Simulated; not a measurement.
Values are calculated unless marked as measured or tabulated.
Initial-state core-level shifts of neutral astatine when its valence configuration changes from [Hg] 6p5. Code: a radial shooting solver on a logarithmic mesh with Libxc functionals. Model: Dirac Kohn-Sham, PBE, spin-unpolarised, spherical densities, point nucleus; open shells are shared between the two j in proportion to 2j + 1. Shifts are changes of the shell-averaged eigenvalues in eV (positive: less bound).

| valence | 3p | 4s | 4d | 5s |
|---|---|---|---|---|
| [Xe] 4f13 5d10 6s2 6p6 | -26.720 | -22.867 | -21.355 | -10.890 |
| [Xe] 4f14 5d10 6s1 6p6 | -1.672 | -1.674 | -1.668 | -1.641 |
| [Xe] 4f14 5d9 6s2 6p6 | -6.736 | -6.565 | -6.539 | -5.876 |
| [Xe] 4f14 5d9.5 6s1.5 6p6 | -4.185 | -4.104 | -4.088 | -3.752 |
| [Xe] 4f14 5d10 6s1.5 6p5.5 | -0.843 | -0.844 | -0.841 | -0.828 |
| [Xe] 4f13.5 5d10 6s2 6p5.5 | -13.247 | -11.369 | -10.618 | -5.431 |
| [Xe] 4f14 5d9.5 6s2 6p5.5 | -3.357 | -3.275 | -3.262 | -2.942 |

Cost: 8 timed runs behind this took 0.17 to 0.18 s of wall time each (median 0.18 s), on one thread (processor not recorded).
